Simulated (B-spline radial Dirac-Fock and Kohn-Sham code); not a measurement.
## Elastic scattering of 3.2 keV positrons by the free berkelium atom

Method: relativistic (Dirac) partial waves in the static field of the Dirac-Fock atom, without polarisation or absorption potentials. Computed with a radial finite-basis atomic code.

| θ (°) | dσ/dΩ (a₀²/sr) |
| --- | --- |
| 0 | 442 |
| 1 | 375 |
| 2 | 248 |
| 3 | 148 |
| 5 | 57.5 |
| 7 | 26.0 |
| 10 | 9.55 |
| 15 | 3.01 |
| 20 | 1.37 |
| 25 | 0.739 |
| 30 | 0.445 |
| 40 | 0.197 |
| 50 | 0.104 |
| 60 | 0.0615 |
| 70 | 0.0398 |
| 80 | 0.0277 |
| 90 | 0.0204 |
| 100 | 0.0158 |
| 110 | 0.0128 |
| 120 | 0.0107 |
| 130 | 0.00927 |
| 140 | 0.00826 |
| 150 | 0.00756 |
| 160 | 0.00711 |
| 170 | 0.00685 |
| 180 | 0.00677 |

The total elastic cross section is 7.06 a₀², the first transport cross section 0.354 a₀² and the second, weighted with (3/2) sin²θ, 0.701 a₀². The mean deflection is ⟨1 − cos θ⟩ = 0.0501, and 1.0 % of the collisions scatter beyond 90°.

Phase shifts modulo π (rad) for κ = −1 to −5: 1.000, -0.950, -0.073, 0.572, 1.056.
